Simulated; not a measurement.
All-electron atom: the sulfur ion S2.25+ in [Ne] 3s2 3p(up 1, down 0.75) (fractional occupations, a model configuration).

Calculated with a radial shooting solver on a logarithmic mesh with Libxc functionals: scalar-relativistic Kohn-Sham, LDA (Slater exchange, Perdew-Wang correlation), spin-polarised, spherical densities, point nucleus.

Energy parts (eV):
part                      energy
total                 -10783.962
kinetic                10817.810
electron-nucleus      -25362.126
Hartree                 4397.330
exchange-correlation    -636.976

Orbitals (lengths in bohr, moments of r in powers of bohr; <r^-3> diverges for s and p1/2):
\begin{tabular}{lrrrr}
orbital & occ. & eigenvalue (eV) & <r^2> & <r^-3> \\ \hline
1s up & 1 & -2427.657 & 0.01270 & - \\
1s down & 1 & -2427.606 & 0.01270 & - \\
2s up & 1 & -240.3198 & 0.2746 & - \\
2s down & 1 & -240.2628 & 0.2745 & - \\
2p up & 3 & -186.1484 & 0.2447 & 81.61 \\
2p down & 3 & -186.0776 & 0.2445 & 81.62 \\
3s up & 1 & -42.6715 & 2.797 & - \\
3s down & 1 & -42.3659 & 2.803 & - \\
3p up & 1 & -31.1997 & 3.492 & 7.985 \\
3p down & 0.75 & -30.9111 & 3.509 & 7.957 \\
\end{tabular}

The highest occupied level is 3p down at -30.911 eV. Summed over all electrons, <r^2> = 13.77 bohr^2, which gives a Langevin (diamagnetic) susceptibility term of -10.9 x 10^-6 cm^3/mol. The density falls to 0.001 e/bohr^3 at r = 3.32 bohr. Spin moment in Bohr magnetons: 0.25.

Run on one thread of a shared host, so times are rough (Arm Neoverse V2): 0.1 s of CPU time, 0.1 s wall, 14 iterations on 2476 mesh points.
